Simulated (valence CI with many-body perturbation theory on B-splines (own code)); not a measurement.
Hyperfine factors and g values of Fl LXXXIII

Calculated by valence CI with perturbative core correlation (CI+MBPT): four valence electrons over a frozen Dirac-Fock core [Ar] 3d10, a basis of 11 s, 11 p, 9 d, 7 f, 5 g, 2 h, 1 i functions for each j, with the one-electron correlation potential Σ1, the two-electron term Σ2, the three-electron term Σ3, Breit, model QED; selected CI, second order for the rest (own B-spline code, finite nucleus).

No measured spectrum was set against this ion. As an estimate, large intervals hold to a few tenths of a per cent, small ones and those within an open d or f shell to about a per cent. The start configuration was taken from a lighter ion of the sequence.

A/g_I is the dipole constant over the nuclear g factor μ/I (μ in nuclear magnetons, uniformly magnetised nucleus), B/Q the quadrupole constant per barn. Both hold the static response of the core; the bare values leave it out. Large factors of s and p1/2 electrons are usually good to 5 to 10 %; those of open d and f shells near neutrality can be off by tens of per cent, and small factors of p3/2, d and f electrons come from cancelling terms and can be off by a factor of two or in sign, in half-filled shells by more. B is blank for J = 1/2, where it vanishes, and for nearly pure S terms. Energies count from the lowest level. Levels with J = 0 are left out.

Levels are named by their leading jj configuration (3d3/2^4 stands for four electrons in 3d with j = 3/2), which in mixed levels can hold well under half, so a name can repeat and another be missing. Letters in brackets count levels of one name in rising energy.

```
                         Level  E (eV)      g  A/g_I (MHz)  A/g_I bare  B/Q (MHz/b)  B/Q bare
        (4s^2 4p1/2 4p3/2) J=1  1055.9  1.487     -2370000    -2330000       398000    390000
        (4s^2 4p1/2 4p3/2) J=2  1062.7  1.152      3020000     2940000       771000    755000
        (4s 4p1/2^2 4p3/2) J=2  1271.2  1.493      6350000     6190000       777000    760000
        (4s 4p1/2^2 4p3/2) J=1  1295.9  1.122     -5560000    -5440000       419000    410000
        (4s^2 4p1/2 4d3/2) J=2  1358.6  0.748      2910000     2850000       167000    165000
        (4s^2 4p1/2 4d3/2) J=1  1394.6  0.837     -2710000    -2650000        85400     84400
        (4s^2 4p1/2 4d5/2) J=2  1563.3  1.278     -1740000    -1690000       107000    105000
        (4s^2 4p1/2 4d5/2) J=3  1566.0  1.097      1900000     1860000       119000    116000
        (4s 4p1/2^2 4d3/2) J=1  1576.3  0.473     -5920000    -5780000        76000     75100
        (4s 4p1/2^2 4d3/2) J=2  1584.2  1.097      6240000     6090000       150000    148000
        (4s 4p1/2^2 4d5/2) J=3  1776.4  1.323      4090000     3990000       118000    114000
        (4s 4p1/2^2 4d5/2) J=2  1791.1  1.040     -3980000    -3880000        96100     93600
        (4s^2 4p1/2 4f5/2) J=3  1879.0  0.810      1880000     1840000        44800     39600
        (4s^2 4p1/2 4f5/2) J=2  1892.0  0.876     -1820000    -1770000        24400     20500
        (4s^2 4p1/2 4f7/2) J=3  1947.2  1.191     -1310000    -1270000        33400     25500
        (4s^2 4p1/2 4f7/2) J=4  1948.1  1.070      1400000     1370000        31200     22300
        (4s 4p1/2^2 4f5/2) J=2  2097.5  0.647     -4050000    -3940000        17000     13200
        (4s 4p1/2^2 4f5/2) J=3  2101.0  1.044      4080000     3980000        23700     18900
            (4s^2 4p3/2^2) J=2  2125.5  1.316       323000      310000        28000     27500
        (4s 4p1/2^2 4f7/2) J=4  2162.0  1.241      3090000     3020000        16400      7720
        (4s 4p1/2^2 4f7/2) J=3  2169.6  1.013     -3010000    -2930000        15100      7370
    (4s 4p1/2 4p3/2^2) J=2 [a]  2316.3  1.546      3370000     3280000        79200     77500
        (4s 4p1/2 4p3/2^2) J=3  2334.1  1.314      6100000     5950000        12400     12300
    (4s 4p1/2 4p3/2^2) J=1 [a]  2358.8  1.302      4560000     4440000      -537000   -525000
    (4s 4p1/2 4p3/2^2) J=2 [b]  2359.4  1.084       321000      308000       -40600    -39900
    (4s 4p1/2 4p3/2^2) J=1 [b]  2362.6  1.323      4720000     4610000       461000    452000
        (4s^2 4p3/2 4d3/2) J=2  2444.8  1.048       140000      136000       -16300    -15900
        (4s^2 4p3/2 4d3/2) J=3  2447.1  1.062       291000      284000       929000    911000
        (4s^2 4p3/2 4d3/2) J=1  2448.7  1.076       331000      323000      -379000   -372000
         (4p1/2^2 4p3/2^2) J=2  2573.5  1.302       518000      496000        28900     28400
        (4s^2 4p3/2 4d5/2) J=4  2612.0  1.236       159000      154000       942000    921000
(4s 4p1/2 4p3/2 4d3/2) J=1 [a]  2614.6  1.090      2020000     1970000      -365000   -358000
(4s 4p1/2 4p3/2 4d3/2) J=2 [a]  2615.7  1.056      1700000     1660000      -107000   -105000
(4s 4p1/2 4p3/2 4d3/2) J=3 [a]  2621.0  1.104      3510000     3430000       361000    354000
```

Run time: the calculation behind this took 3.8 min of wall time on one thread of Arm Neoverse V1. The host was shared with other jobs.
